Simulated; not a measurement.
Nudged elastic band run: AlFH5OSi, charge +1

Input file:

```yaml
crystal:
  periodic: [false, false, false]
  atoms:
    - { symbol: F, position_ang: [-1.152176, 2.439914, -1.62945] }
    - { symbol: Al, position_ang: [-0.539645, 0.851376, -1.564435] }
    - { symbol: O, position_ang: [-0.169574, 0.539504, 0.234012] }
    - { symbol: Si, position_ang: [0.528422, -1.001162, 1.073417] }
    - { symbol: H, position_ang: [-0.233576, -0.314247, -2.570575] }
    - { symbol: H, position_ang: [-0.362909, 1.289537, 0.851521] }
    - { symbol: H, position_ang: [1.891793, -0.579608, 1.521326] }
    - { symbol: H, position_ang: [0.498297, -1.953933, -0.077866] }
    - { symbol: H, position_ang: [-0.460632, -1.271381, 2.162039] }
total_charge: 1
magnetization:
  spin_polarized: true
basis:
  gaussian: { orbitals: "6-31G" }
hamiltonian:
  xc: blyp
  dispersion: d4
neb:
  order_check: false
  images: 5
  f_tol: 0.05
  max_iterations: 60
  final_atoms:
    - { symbol: F, position_ang: [-1.31562286, 2.82501272, -0.91518594] }
    - { symbol: Al, position_ang: [-0.62698562, 1.32564238, -0.55036863] }
    - { symbol: O, position_ang: [-0.01936954, 0.0876673, 0.35553594] }
    - { symbol: Si, position_ang: [0.61979758, -1.21717931, 1.40383209] }
    - { symbol: H, position_ang: [-0.31345112, 0.40876289, -2.45948462] }
    - { symbol: H, position_ang: [-0.61743582, 1.06207019, -2.71552492] }
    - { symbol: H, position_ang: [1.96493794, -0.72486528, 1.84736162] }
    - { symbol: H, position_ang: [0.68520807, -2.42512234, 0.51701101] }
    - { symbol: H, position_ang: [-0.37707863, -1.34198856, 2.51681244] }
  initial_path:
    images:
      - { positions_ang: [[-1.152176, 2.439914, -1.62945], [-0.539645, 0.851376, -1.564435], [-0.169574, 0.539504, 0.234012], [0.528422, -1.001162, 1.073417], [-0.233576, -0.314247, -2.570575], [-0.362909, 1.289537, 0.851521], [1.891793, -0.579608, 1.521326], [0.498297, -1.953933, -0.077866], [-0.460632, -1.271381, 2.162039]] }
      - { positions_ang: [[-1.13676084, 2.4094591, -1.52714303], [-0.5247301, 0.84812371, -1.49175969], [-0.13657066, 0.46902466, 0.25616495], [0.55297609, -1.06818147, 1.08526243], [-0.23028503, -0.25944708, -2.51912075], [-0.49401336, 1.52417777, 0.58044391], [1.89998403, -0.62098007, 1.51334977], [0.50800419, -2.00696297, -0.06038812], [-0.43860433, -1.29521367, 2.16317954]] }
      - { positions_ang: [[-1.12134567, 2.37900421, -1.42483606], [-0.50981521, 0.84487143, -1.41908438], [-0.10356731, 0.39854531, 0.27831789], [0.57753017, -1.13520094, 1.09710785], [-0.22699406, -0.20464715, -2.46766651], [-0.62511772, 1.75881854, 0.30936682], [1.90817507, -0.66235213, 1.50537354], [0.51771139, -2.05999293, -0.04291024], [-0.41657665, -1.31904634, 2.16432008]] }
      - { positions_ang: [[-1.10593051, 2.34854931, -1.32252909], [-0.49490031, 0.84161914, -1.34640907], [-0.07056397, 0.32806597, 0.30047084], [0.60208426, -1.20222041, 1.10895328], [-0.2237031, -0.14984723, -2.41621226], [-0.75622208, 1.99345932, 0.03828972], [1.9163661, -0.7037242, 1.49739731], [0.52741858, -2.1130229, -0.02543236], [-0.39454898, -1.34287901, 2.16546062]] }
      - { positions_ang: [[-1.17582796, 2.50737045, -1.18674804], [-0.53892875, 1.00296022, -1.08106225], [-0.05349916, 0.24793308, 0.31882587], [0.6079887, -1.20720671, 1.20724622], [-0.2536191, 0.03635615, -2.43063638], [-0.70995999, 1.68299627, -0.87964849], [1.93255671, -0.71077122, 1.61405208], [0.58001508, -2.21705604, 0.1553821], [-0.38872553, -1.3425822, 2.2825779]] }
      - { positions_ang: [[-1.24572541, 2.66619158, -1.05096699], [-0.58295718, 1.1643013, -0.81571544], [-0.03643435, 0.16780019, 0.33718091], [0.61389314, -1.21219301, 1.30553915], [-0.28353511, 0.22255952, -2.4450605], [-0.66369791, 1.37253323, -1.79758671], [1.94874732, -0.71781825, 1.73070685], [0.63261158, -2.32108919, 0.33619656], [-0.38290208, -1.34228538, 2.39969517]] }
      - { positions_ang: [[-1.31562286, 2.82501272, -0.91518594], [-0.62698562, 1.32564238, -0.55036863], [-0.01936954, 0.0876673, 0.35553594], [0.61979758, -1.21717931, 1.40383209], [-0.31345112, 0.40876289, -2.45948462], [-0.61743582, 1.06207019, -2.71552492], [1.96493794, -0.72486528, 1.84736162], [0.68520807, -2.42512234, 0.51701101], [-0.37707863, -1.34198856, 2.51681244]] }
```

Run as:

```bash
$ dft run input.yaml --threads 1 --pin off --max-ram 2048MiB --backend cpu --events-out ev --progress --plain --runs-dir out
```

Output, in part (warnings, iteration lines, the closing report on the highest movable image, with atoms numbered from 0):

```
NEB end point (image 0): max|allowed force component| = 1.123e-2 eV/Å (the criterion of neb.relax_end_points is 1.000e-2)
NEB end point (image 6): max|allowed force component| = 1.430e-2 eV/Å (the criterion of neb.relax_end_points is 1.000e-2)
NEB iter   1: max|band force component| = 7.362e1 eV/Å  barrier→ = 26.5495 eV  barrier← = 25.0622 eV  Δτ_max = 0.2000 Å  (239 SCF iters)
NEB iter   2: max|band force component| = 5.338e1 eV/Å  barrier→ = 19.5116 eV  barrier← = 18.0244 eV  Δτ_max = 0.2000 Å  (155 SCF iters)
NEB iter   3: max|band force component| = 2.685e1 eV/Å  barrier→ = 11.6255 eV  barrier← = 10.1382 eV  Δτ_max = 0.1992 Å  (152 SCF iters)
NEB iter   4: max|band force component| = 1.346e1 eV/Å  barrier→ = 7.7349 eV  barrier← = 6.2477 eV  Δτ_max = 0.2000 Å  (151 SCF iters)
NEB iter   5: max|band force component| = 7.806e0 eV/Å  barrier→ = 5.3337 eV  barrier← = 3.8465 eV  Δτ_max = 0.1917 Å  (155 SCF iters)
NEB iter   6: max|band force component| = 7.113e0 eV/Å  barrier→ = 4.0715 eV  barrier← = 2.5842 eV  Δτ_max = 0.2000 Å  (154 SCF iters)
NEB iter   7: max|band force component| = 3.108e0 eV/Å  barrier→ = 3.4198 eV  barrier← = 1.9325 eV  Δτ_max = 0.2000 Å  (143 SCF iters)
NEB iter   8: max|band force component| = 1.935e0 eV/Å  barrier→ = 2.8993 eV  barrier← = 1.4120 eV  Δτ_max = 0.1932 Å  (153 SCF iters)
NEB iter   9: max|band force component| = 1.391e0 eV/Å  barrier→ = 2.4618 eV  barrier← = 0.9745 eV  Δτ_max = 0.2000 Å  (145 SCF iters)
NEB iter  10: max|band force component| = 1.729e0 eV/Å  barrier→ = 2.3058 eV  barrier← = 0.8185 eV  Δτ_max = 0.0997 Å  (144 SCF iters)
NEB iter  11: max|band force component| = 1.903e0 eV/Å  barrier→ = 1.9923 eV  barrier← = 0.5050 eV  Δτ_max = 0.0506 Å  (142 SCF iters)
NEB iter  12: max|band force component| = 6.632e-1 eV/Å  barrier→ = 1.9056 eV  barrier← = 0.4183 eV  Δτ_max = 0.0989 Å  (138 SCF iters)
NEB iter  13: max|band force component| = 6.837e-1 eV/Å  barrier→ = 1.7841 eV  barrier← = 0.2968 eV  CI = image 4  Δτ_max = 0.1975 Å  (140 SCF iters)
NEB iter  14: max|band force component| = 1.443e0 eV/Å  barrier→ = 2.0201 eV  barrier← = 0.5328 eV  CI = image 4  Δτ_max = 0.1001 Å  (139 SCF iters)
NEB iter  15: max|band force component| = 1.487e0 eV/Å  barrier→ = 2.0911 eV  barrier← = 0.6038 eV  CI = image 4  Δτ_max = 0.1961 Å  (135 SCF iters)
NEB iter  16: max|band force component| = 1.765e0 eV/Å  barrier→ = 2.3557 eV  barrier← = 0.8684 eV  CI = image 4  Δτ_max = 0.2000 Å  (139 SCF iters)
NEB iter  17: max|band force component| = 1.317e0 eV/Å  barrier→ = 2.4233 eV  barrier← = 0.9360 eV  CI = image 4  Δτ_max = 0.2000 Å  (139 SCF iters)
NEB iter  18: max|band force component| = 6.663e-1 eV/Å  barrier→ = 2.6067 eV  barrier← = 1.1194 eV  CI = image 4  Δτ_max = 0.2000 Å  (135 SCF iters)
NEB iter  19: max|band force component| = 1.050e0 eV/Å  barrier→ = 2.8018 eV  barrier← = 1.3145 eV  CI = image 4  Δτ_max = 0.1020 Å  (138 SCF iters)
NEB iter  20: max|band force component| = 8.174e-1 eV/Å  barrier→ = 2.6769 eV  barrier← = 1.1897 eV  CI = image 4  Δτ_max = 0.0964 Å  (138 SCF iters)
NEB iter  21: max|band force component| = 5.061e-1 eV/Å  barrier→ = 2.6210 eV  barrier← = 1.1337 eV  CI = image 4  Δτ_max = 0.1993 Å  (139 SCF iters)
NEB iter  22: max|band force component| = 4.258e-1 eV/Å  barrier→ = 2.5686 eV  barrier← = 1.0813 eV  CI = image 4  Δτ_max = 0.1379 Å  (139 SCF iters)
NEB iter  23: max|band force component| = 4.631e-1 eV/Å  barrier→ = 2.5638 eV  barrier← = 1.0765 eV  CI = image 4  Δτ_max = 0.0571 Å  (138 SCF iters)
NEB iter  24: max|band force component| = 2.192e-1 eV/Å  barrier→ = 2.5392 eV  barrier← = 1.0519 eV  CI = image 4  Δτ_max = 0.0446 Å  (133 SCF iters)
NEB iter  25: max|band force component| = 8.151e-2 eV/Å  barrier→ = 2.5359 eV  barrier← = 1.0486 eV  CI = image 4  Δτ_max = 0.0257 Å  (126 SCF iters)
NEB iter  26: max|band force component| = 6.476e-2 eV/Å  barrier→ = 2.5340 eV  barrier← = 1.0467 eV  CI = image 4  Δτ_max = 0.0226 Å  (126 SCF iters)
NEB iter  27: max|band force component| = 8.644e-2 eV/Å  barrier→ = 2.5331 eV  barrier← = 1.0458 eV  CI = image 4  Δτ_max = 0.0113 Å  (122 SCF iters)
NEB iter  28: max|band force component| = 6.724e-2 eV/Å  barrier→ = 2.5326 eV  barrier← = 1.0454 eV  CI = image 4  Δτ_max = 0.0113 Å  (113 SCF iters)
NEB iter  29: max|band force component| = 4.659e-2 eV/Å  barrier→ = 2.5323 eV  barrier← = 1.0450 eV  CI = image 4  Δτ_max = 0.0000 Å  (250 SCF iters)
Total energy: -19309.52114975 eV, -709.6118137899 hartree
Atom 0 at    -1.490466     2.332171    -1.039284 Å, force     0.004849    -0.003438    -0.005116 eV/Å
Atom 1 at    -0.376503     0.871588    -0.912984 Å, force    -0.016966     0.011296    -0.005025 eV/Å
Atom 2 at     0.081288    -0.218794     0.240360 Å, force     0.028509    -0.016345    -0.001786 eV/Å
Atom 3 at     0.658100    -1.443325     1.413818 Å, force    -0.009899    -0.000717     0.002077 eV/Å
Atom 4 at    -0.246714     1.413552    -2.541927 Å, force    -0.004130     0.002539     0.008103 eV/Å
Atom 5 at    -0.976220     2.168724    -2.161120 Å, force    -0.001804     0.004387    -0.003056 eV/Å
Atom 6 at     2.086672    -1.076577     1.685830 Å, force     0.002947     0.000988     0.000609 eV/Å
Atom 7 at     0.504606    -2.760101     0.712029 Å, force     0.000181    -0.000024     0.001635 eV/Å
Atom 8 at    -0.240764    -1.287238     2.603266 Å, force    -0.003687     0.001314     0.002557 eV/Å
Dipole moment:     0.076248     0.220235    -0.708358 e Å
```

The forces met the threshold. Neighbouring images differ by up to 1.2 eV, so the band resolves the path poorly. A vibrational analysis at the climbing image gives one clearly imaginary mode, 1304i cm⁻¹, and a faint second one (22i cm⁻¹) that may be numerical noise or a soft torsion: probably a first-order saddle point. The orbitals stay closed-shell, which can raise the energy where a bond breaks towards radicals; this wasn't checked here. Limits of this set-up: no polarisation functions, the dipole of an ion depends on the origin.

Final band (atoms are numbered from 1 in the order of the input):

```tsv
image	path coordinate (Å)	energy (eV)	Al2–H5 (Å)	O3–H6 (Å)	H5–H6 (Å)
0	0.00	0.00	1.57	0.99	3.78
1	1.65	1.09	1.55	1.22	3.58
2	3.31	1.24	1.57	3.19	3.76
3	4.96	1.32	1.57	3.92	3.08
4	6.61	2.53	1.72	3.55	1.12
5	7.76	1.52	2.13	3.42	0.77
6	8.90	1.49	2.14	3.28	0.76
```

Time of the run: 6.8 min on 1 thread of Arm Neoverse V2, on a shared host, peak memory 0.12 GiB.
